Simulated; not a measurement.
Reactions of C2H9GeN, SMILES `CC[NH][GeH3]`.

Program: an electronic-structure code. Geometries: PBE0-D4/def2-TZVP. ΔE: electronic, gas phase. CCSD(T)/CBS is the MP2 limit (def2-TZVPP, def2-QZVPP) plus CCSD(T) − MP2 in def2-TZVPP, frozen cores. This one scheme is used for every species, atoms too. Open shells (•) are unrestricted, without spin–orbit coupling. Spin–orbit coupling would lower the free atoms: a little for C; clearly for Ge. For Ga, Ge outer-core shells are correlated without core-valence functions, so the limit isn't a true one: a few kJ/mol of doubt a bond, and 10 to 20 or more in all where bonds break to atoms. Scalar relativity is left out up to krypton. Each species was taken in one conformer, which may not be the lowest.

Order these by ΔE at CCSD(T)/CBS, lowest first. (Best estimate.)
A. `CC[NH][GeH3]` → `[CH2]` (triplet) + `C[NH][GeH3]`
B. `CC[NH][GeH3]` → 2 C• + Ge• + 9 H• + N•
C. `CC[NH][GeH3]` + `NC(=O)S` → `O=C(S)[NH][GeH3]` + `CCN`
D. `CC[NH][GeH3]` + `CN[SiH3]` → `[SiH3]N[CH2][GeH3]` + `CCN`
E. `CC[NH][GeH3]` → `CCN` + `[GeH2]`
F. `CC[NH][GeH3]` + `[SiH3]N[SiH3]` → `[SiH3][N]([SiH3])[GeH3]` + `CCN`
G. `CC[NH][GeH3]` + `[NH2][GaH2]` → `CC[NH][GaH2]` + `[NH2][GeH3]`

C (-0.28 eV), F (-0.15 eV), G (0.00 eV), D (+0.22 eV), E (+1.76 eV), A (+4.61 eV), B (+46.10 eV).

Largest T1 diagnostic: 0.015, for `NC(=O)S`.

Wall times of runs on species here: PBE0-D4/def2-TZVP vibrational analysis (14 runs), 1.9 s to 5.7 min each. They ran on 2 to 4 threads of various AMD EPYC, Arm Neoverse and Intel Xeon processors (where recorded), plus one NVIDIA H100 GPU for one of the runs. Some shared hosts and GPUs; development build.
